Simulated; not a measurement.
The numbers below are computed, except where a source is named.
Task: Species: Fr+. Configuration: [Xe] 4f14 5d10 6p6 7s2 (not the ground configuration). Code: a radial shooting solver on a logarithmic mesh with Libxc functionals. Model: non-relativistic Kohn-Sham, PBEsol, spin-polarised, spherical densities, point nucleus; relativity is left out, which matters for an element this heavy. Some entries of the table are withheld. Estimate them.

orbital,occ.,eigenvalue (eV),r(max) (bohr),<r> (bohr)
1s,2,-89390.05,0.01155,(1)
2s,2,-15305.48,0.06258,0.07296
2p,6,-14777.04,0.04846,0.06156
3s,2,-3770.954,0.1698,0.1825
3p,6,-3515.701,0.1593,0.1734
3d,10,-3038.606,(2),0.1506
4s,2,-910.8938,0.3735,0.3942
4p,6,-795.9060,0.3709,0.3950
4d,10,-582.3519,0.3597,(3)
4f,14,-289.2290,0.3102,0.3897
5s,2,(4),0.7876,0.8390
5p,6,-151.0191,0.8185,0.8840
5d,10,-79.6796,0.9027,1.017
6s,0,-35.7548,1.741,1.903
6p,6,-24.6381,1.929,(5)
6d,0,-9.3973,2.584,3.095
7s,2,-8.1814,4.121,4.469
7p,0,-5.6945,4.819,5.259

Result: 
(1) 1s <r> (bohr): 0.01739
(2) 3d r(max) (bohr): 0.1245
(3) 4d <r> (bohr): 0.3945
(4) 5s eigenvalue (eV): -192.9265
(5) 6p <r> (bohr): 2.149

Cost: the run behind this took 0.26 s of wall time on one thread of Arm Neoverse V2. The host was shared with other jobs.
